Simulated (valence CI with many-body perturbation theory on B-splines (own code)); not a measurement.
# Lr88+: E2, M1 decay

Calculated by configuration interaction combined with many-body perturbation theory (CI+MBPT): five valence electrons over a frozen Dirac-Fock core [Ne], radial functions for each j: 11 s, 11 p, 10 d, 8 f, 5 g, 2 h, with the one-electron correlation potential Σ1 (screened to all orders), the two-electron term Σ2, the three-electron term Σ3, Breit, model QED; selected single and double excitations, second order for the rest, scaled by the run's own slope (own B-spline code, finite nucleus).

No measured spectrum was set against this ion. As an estimate, large intervals hold to a few tenths of a per cent, small ones and those within an open d or f shell to about a per cent. Among the levels kept, up to 3600 cm⁻¹ of a level comes from second order outside the variational space, and about a tenth of that is noise between levels of different J, which matters for small intervals.

Lines 1 to 50 of 50 in falling wavelength, among levels below 5009.5 eV, chosen from the decays that carry over 1 % of a level's rate. Wavelengths and rates use the calculated energies. Electric multipoles are in the length gauge, E1 and E2 with the static RPA response of the core. Weak lines are less certain than strong ones. Lines between different terms over intervals too small for the method are left out, as are lines whose strength nearly cancels.

Levels are named by their leading jj configuration (3d3/2^4 stands for four electrons in 3d with j = 3/2), which in mixed levels can hold well under half, so a name can repeat and another be missing. Letters in brackets count levels of one name in rising energy.

| λ vac (nm) | Upper | Lower | Type | A (s⁻¹) | Branch % |
| --- | --- | --- | --- | --- | --- |
| 3.321 | (3s^2 3p1/2 3p3/2 3d5/2) J=9/2 | (3s^2 3p1/2 3p3/2 3d3/2) J=7/2 | M1 | 2.91e+08 | 9.3 |
| 0.6820 | (3s^2 3p3/2^2 3d5/2) J=7/2 | (3s^2 3p1/2 3p3/2 3d5/2) J=7/2 [b] | M1 | 4.75e+09 | 3.1 |
| 0.6814 | (3s^2 3p3/2^2 3d5/2) J=9/2 | (3s^2 3p1/2 3p3/2 3d5/2) J=7/2 [b] | M1 | 1.52e+10 | 11.0 |
| 0.6811 | (3s^2 3p1/2 3p3/2 3d5/2) J=7/2 [a] | (3s^2 3p1/2^2 3d5/2) J=5/2 | M1 | 3.11e+10 | 83.2 |
| 0.6746 | (3s^2 3p1/2 3p3/2 3d5/2) J=9/2 | (3s^2 3p1/2^2 3d5/2) J=5/2 | E2 | 2.83e+09 | 90.5 |
| 0.6734 | (3s^2 3p1/2 3p3/2 3d3/2) J=5/2 [a] | (3s^2 3p1/2^2 3d3/2) J=3/2 | M1 | 1.75e+10 | 33.2 |
| 0.6734 | (3s^2 3p1/2 3p3/2 3d3/2) J=5/2 [a] | (3s^2 3p1/2^2 3d3/2) J=3/2 | E2 | 1.38e+09 | 2.6 |
| 0.6732 | (3s^2 3p1/2 3p3/2 3d5/2) J=3/2 [a] | (3s^2 3p1/2^2 3d5/2) J=5/2 | M1 | 1.87e+10 | 1.2 |
| 0.6713 | (3s^2 3p3/2^2 3d5/2) J=7/2 | (3s^2 3p1/2 3p3/2 3d5/2) J=5/2 [a] | M1 | 2.58e+10 | 16.9 |
| 0.6713 | (3s^2 3p1/2 3p3/2 3d5/2) J=5/2 [a] | (3s^2 3p1/2^2 3d5/2) J=5/2 | M1 | 2.00e+10 | 1.6 |
| 0.6708 | (3s^2 3p3/2^2 3d5/2) J=5/2 [a] | (3s^2 3p1/2 3p3/2 3d5/2) J=1/2 | E2 | 1.40e+09 | 1.1 |
| 0.6707 | (3s^2 3p1/2 3p3/2^2) J=3/2 | (3s^2 3p1/2^2 3p3/2) J=3/2 | M1 | 5.33e+10 | 97.1 |
| 0.6707 | (3s^2 3p1/2 3p3/2^2) J=3/2 | (3s^2 3p1/2^2 3p3/2) J=3/2 | E2 | 1.53e+09 | 2.8 |
| 0.6701 | (3s^2 3p1/2 3p3/2 3d3/2) J=1/2 [b] | (3s^2 3p1/2^2 3d3/2) J=3/2 | M1 | 2.44e+10 | 1.3 |
| 0.6695 | (3s^2 3p3/2^2 3d5/2) J=5/2 [a] | (3s^2 3p1/2 3p3/2 3d5/2) J=3/2 [b] | M1 | 1.92e+10 | 14.6 |
| 0.6695 | (3s^2 3p3/2^2 3d5/2) J=5/2 [a] | (3s^2 3p1/2 3p3/2 3d5/2) J=3/2 [b] | E2 | 1.44e+09 | 1.1 |
| 0.6694 | (3s^2 3p3/2^2 3d5/2) J=7/2 | (3s^2 3p1/2 3p3/2 3d5/2) J=3/2 [a] | E2 | 1.99e+09 | 1.3 |
| 0.6689 | (3s^2 3p3/2^3) J=3/2 | (3s^2 3p1/2 3p3/2^2) J=1/2 | M1 | 1.33e+10 | 5.4 |
| 0.6680 | (3s^2 3p3/2^2 3d5/2) J=7/2 | (3s^2 3p1/2 3p3/2 3d5/2) J=9/2 | M1 | 6.24e+09 | 4.1 |
| 0.6680 | (3s^2 3p3/2^2 3d5/2) J=7/2 | (3s^2 3p1/2 3p3/2 3d5/2) J=9/2 | E2 | 2.55e+09 | 1.7 |
| 0.6674 | (3s^2 3p3/2^2 3d5/2) J=9/2 | (3s^2 3p1/2 3p3/2 3d5/2) J=9/2 | M1 | 2.20e+10 | 15.9 |
| 0.6674 | (3s^2 3p3/2^2 3d5/2) J=9/2 | (3s^2 3p1/2 3p3/2 3d5/2) J=9/2 | E2 | 2.85e+09 | 2.1 |
| 0.6673 | (3s^2 3p1/2 3p3/2 3d3/2) J=7/2 | (3s^2 3p1/2^2 3d3/2) J=3/2 | E2 | 3.21e+09 | 33.7 |
| 0.6651 | (3s^2 3p1/2 3p3/2^2) J=5/2 | (3s^2 3p1/2^2 3p3/2) J=3/2 | M1 | 8.90e+09 | 24.8 |
| 0.6651 | (3s^2 3p1/2 3p3/2^2) J=5/2 | (3s^2 3p1/2^2 3p3/2) J=3/2 | E2 | 5.43e+09 | 15.1 |
| 0.6624 | (3s^2 3p3/2^2 3d5/2) J=1/2 | (3s^2 3p1/2 3p3/2 3d5/2) J=3/2 [a] | M1 | 4.83e+10 | 4.3 |
| 0.6617 | (3s^2 3p3/2^2 3d5/2) J=7/2 | (3s^2 3p1/2 3p3/2 3d5/2) J=7/2 [a] | M1 | 1.70e+10 | 11.1 |
| 0.6611 | (3s^2 3p3/2^2 3d5/2) J=9/2 | (3s^2 3p1/2 3p3/2 3d5/2) J=7/2 [a] | M1 | 1.68e+10 | 12.2 |
| 0.6611 | (3s^2 3p3/2^2 3d5/2) J=9/2 | (3s^2 3p1/2 3p3/2 3d5/2) J=7/2 [a] | E2 | 2.38e+09 | 1.7 |
| 0.6602 | (3s^2 3p3/2^3) J=3/2 | (3s^2 3p1/2 3p3/2^2) J=5/2 | M1 | 1.38e+10 | 5.6 |
| 0.6602 | (3s^2 3p3/2^3) J=3/2 | (3s^2 3p1/2 3p3/2^2) J=5/2 | E2 | 8.46e+09 | 3.4 |
| 0.6565 | (3s^2 3p1/2 3p3/2^2) J=1/2 | (3s^2 3p1/2^2 3p3/2) J=3/2 | M1 | 2.77e+10 | 82.1 |
| 0.6565 | (3s^2 3p1/2 3p3/2^2) J=1/2 | (3s^2 3p1/2^2 3p3/2) J=3/2 | E2 | 4.10e+09 | 12.2 |
| 0.6548 | (3s^2 3p3/2^3) J=3/2 | (3s^2 3p1/2 3p3/2^2) J=3/2 | M1 | 5.54e+10 | 22.4 |
| 0.6543 | (3s^2 3p3/2^2 3d5/2) J=5/2 [a] | (3s^2 3p1/2 3p3/2 3d5/2) J=5/2 [a] | M1 | 3.60e+09 | 2.7 |
| 0.6525 | (3s^2 3p3/2^2 3d5/2) J=5/2 [a] | (3s^2 3p1/2 3p3/2 3d5/2) J=3/2 [a] | M1 | 4.44e+09 | 3.4 |
| 0.6512 | (3s^2 3p3/2^2 3d5/2) J=5/2 [a] | (3s^2 3p1/2 3p3/2 3d5/2) J=9/2 | E2 | 3.90e+09 | 3.0 |
| 0.6452 | (3s^2 3p3/2^2 3d5/2) J=5/2 [a] | (3s^2 3p1/2 3p3/2 3d5/2) J=7/2 [a] | M1 | 2.89e+10 | 22.0 |
| 0.4954 | (3s 3p1/2^2 3p3/2 3d3/2) J=5/2 [a] | (3s^2 3p1/2^2 3p3/2) J=3/2 | E2 | 6.23e+09 | 2.1 |
| 0.4931 | (3s 3p1/2^2 3d3/2^2) J=3/2 | (3s^2 3p1/2^2 3d3/2) J=3/2 | E2 | 5.45e+09 | 2.9 |
| 0.4920 | (3s 3p1/2^2 3p3/2 3d3/2) J=7/2 | (3s^2 3p1/2^2 3p3/2) J=3/2 | E2 | 1.01e+10 | 4.3 |
| 0.4900 | (3s 3p1/2^2 3d3/2^2) J=5/2 | (3s^2 3p1/2^2 3d3/2) J=3/2 | E2 | 2.08e+10 | 8.4 |
| 0.4835 | (3s 3p1/2^2 3d3/2^2) J=1/2 | (3s^2 3p1/2^2 3d3/2) J=3/2 | E2 | 1.55e+10 | 7.1 |
| 0.4227 | (3s 3p1/2^2 3d3/2 3d5/2) J=5/2 [b] | (3s^2 3p1/2^2 3d3/2) J=3/2 | E2 | 3.30e+10 | 1.7 |
| 0.4225 | (3s 3p1/2^2 3d5/2^2) J=7/2 | (3s^2 3p1/2^2 3d5/2) J=5/2 | E2 | 6.91e+10 | 1.9 |
| 0.4215 | (3s 3p1/2^2 3d3/2 3d5/2) J=7/2 [b] | (3s^2 3p1/2^2 3d3/2) J=3/2 | E2 | 3.95e+10 | 2.0 |
| 0.4211 | (3s 3p1/2^2 3d5/2^2) J=3/2 | (3s^2 3p1/2^2 3d5/2) J=5/2 | E2 | 5.81e+10 | 1.5 |
| 0.4208 | (3s 3p1/2^2 3d3/2 3d5/2) J=3/2 [b] | (3s^2 3p1/2^2 3d3/2) J=3/2 | E2 | 3.96e+10 | 1.9 |
| 0.4202 | (3s 3p1/2^2 3p3/2 3d5/2) J=1/2 | (3s^2 3p1/2^2 3p3/2) J=3/2 | E2 | 3.63e+10 | 1.6 |
| 0.4195 | (3s 3p1/2^2 3d3/2 3d5/2) J=1/2 | (3s^2 3p1/2^2 3d3/2) J=3/2 | E2 | 4.47e+10 | 2.1 |

Run time: the run behind this took 2.5 min on one thread of Arm Neoverse V1. The host was shared with other jobs.
